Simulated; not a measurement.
H$_{4}$Al$_{2}$F$_{2}$O$_{4}$, singlet, at a GFN2-xTB geometry (such geometries of metal compounds can be far from the true shape); MP2/STO-3G.

Input for the program:
Input:
```yaml
crystal:
  periodic: [false, false, false]
  atoms:
    - {symbol: Al, position_ang: [1.35802016, 0.01634405, -0.02034823]}
    - {symbol: Al, position_ang: [-1.35802016, -0.01634405, 0.02034823]}
    - {symbol: F, position_ang: [-0.01434739, 1.19837546, 0.00502590]}
    - {symbol: O, position_ang: [2.07830970, 0.01884421, 1.43971609]}
    - {symbol: H, position_ang: [2.36678436, 0.01854016, 2.33571943]}
    - {symbol: O, position_ang: [2.09992097, 0.03132440, -1.47436273]}
    - {symbol: H, position_ang: [2.17978210, 0.03621964, -2.41360397]}
    - {symbol: F, position_ang: [0.01434739, -1.19837546, -0.00502590]}
    - {symbol: O, position_ang: [-2.09992097, -0.03132440, 1.47436273]}
    - {symbol: H, position_ang: [-2.17978210, -0.03621964, 2.41360397]}
    - {symbol: O, position_ang: [-2.07830970, -0.01884421, -1.43971609]}
    - {symbol: H, position_ang: [-2.36678436, -0.01854016, -2.33571943]}
basis:
  gaussian:
    orbitals: STO-3G
magnetization: {spin_polarized: false}
correlation: {method: mp2, electrons: outside_noble_gas}
accuracy: high
```

Task: Predict the main parts of the log of this run.

Result: 
```
Functional definition: HF
1185 factors; integrals over basis functions are off by at most 1.7e-8 eV
mean field evaluation 1: about -26445.5443 eV, gradient 4.3e1 eV
mean field evaluation 2: about -26445.6505 eV, gradient 4.3e1 eV
mean field evaluation 4: about -26451.3661 eV, gradient 1.2e0 eV
mean field evaluation 8: about -26451.3686 eV, gradient 3.0e-4 eV
mean field -26451.36859812 eV, -972.0698665992 hartree, gradient 1.4e-8 eV, S^2 0.000000; 0 other end points of the search recorded, 0 dependent functions left out
16 core orbitals not correlated
reference -26451.36859812 eV, -972.0698665992 hartree; 24, 24 occupied and 12, 12 virtual orbitals, 1185 factors
second order -5.05657983 eV of doubles, -0.00000000 eV of singles
Total energy: -26456.42517794 eV, -972.2556924804 hartree
```
